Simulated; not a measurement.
Worked example: the barrier

An elementary step of C2H7BClN, singlet (C₂H₇BClN ([CH3][N]([CH3])[BH][Cl]) → C₂H₆BN ([CH3][N]1[BH][CH2]1) + HCl; bonds formed: B1–C5, Cl2–H6; bonds broken: B1–Cl2, C5–H6). “Start” is the structure reached by relaxing down from the saddle towards the reactants; PBE0-D4/def2-TZVP structures. The saddle:

| atom | x (Å) | y (Å) | z (Å) |
| --- | --- | --- | --- |
| B1 | 0.2785 | 0.0145 | -1.1962 |
| Cl2 | 2.5975 | 0.6109 | -0.9893 |
| N3 | -0.3643 | -0.3169 | -0.0593 |
| C4 | -0.7785 | -1.2352 | 0.9481 |
| C5 | -0.1145 | 1.1070 | 0.0190 |
| H6 | 1.1765 | 1.1998 | -0.6993 |
| H7 | 0.3054 | -0.1176 | -2.3666 |
| H8 | -0.0867 | -1.2257 | 1.7978 |
| H9 | -1.7787 | -0.9857 | 1.3135 |
| H10 | -0.8014 | -2.2408 | 0.5281 |
| H11 | 0.5281 | 1.4176 | 0.8482 |
| H12 | -0.9620 | 1.7722 | -0.1441 |

Program: an electronic-structure code. Basis: def2-TZVPP and def2-QZVPP. Cores are frozen in the correlated methods.

Energies in eV:

| quantity | saddle | start |
| --- | --- | --- |
| Hartree–Fock, triple zeta (X = 3) | -16828.41392 | -16832.77538 |
| Hartree–Fock, quadruple zeta (X = 4) | -16828.97363 | -16833.32903 |
| MP2 correlation, X = 3 | -23.89044 | -23.26428 |
| MP2 correlation, X = 4 | -25.62116 | -24.96633 |
| CCSD(T) correlation, X = 3 | -26.22523 | -25.68691 |

Question: Work out the barrier at the basis limit: extrapolate Hartree–Fock as E(X) = E∞ + A exp(−7.88 √X) and the MP2 correlation as E(X) = E∞ + B X^−2.97 (the exponents that Neese and Valeev fitted for def2-TZVPP and QZVPP), then add CCSD(T) − MP2 in triple zeta.

Answer: Each step is linear, so take the differences first (saddle − start): Hartree–Fock 4.36146 (X = 3) and 4.35540 (X = 4); MP2 correlation -0.62616 and -0.65483; CCSD(T) correlation -0.53832.
Two points give E∞ = E(4) + w [E(4) − E(3)], with w = 1/(exp(7.88 (2 − √3)) − 1) = 0.1377 for Hartree–Fock and w = 1/((4/3)^2.97 − 1) = 0.7407 for the correlation.
Hartree–Fock: 4.35540 + 0.1377 × (-0.00606) = 4.3546 eV.
MP2 correlation: -0.65483 + 0.7407 × (-0.02867) = -0.6761 eV.
CCSD(T) − MP2: -0.53832 − (-0.62616) = 0.0878 eV.
Sum: 4.3546 + (-0.6761) + 0.0878 = 3.7663 eV, or 86.85 kcal/mol. Plain CCSD(T) in triple zeta gives 3.8231 eV, so the larger basis shifts the result by -0.0568 eV.

No T1 diagnostic of these runs exceeds 0.013.

Labels in which every atom is bracketed show which atoms are joined, not bond orders.

For scale, one of the runs: CCSD(T)/def2-TZVPP, 264 basis functions, launched by `dft run in.yaml --threads 8 --pin off --events-out ev --progress --plain --max-ram 19148MiB`. Hardware: 8 CPU threads of an Arm Neoverse V2, shared host. Wall time 71 s; peak host memory 6.6 GiB.
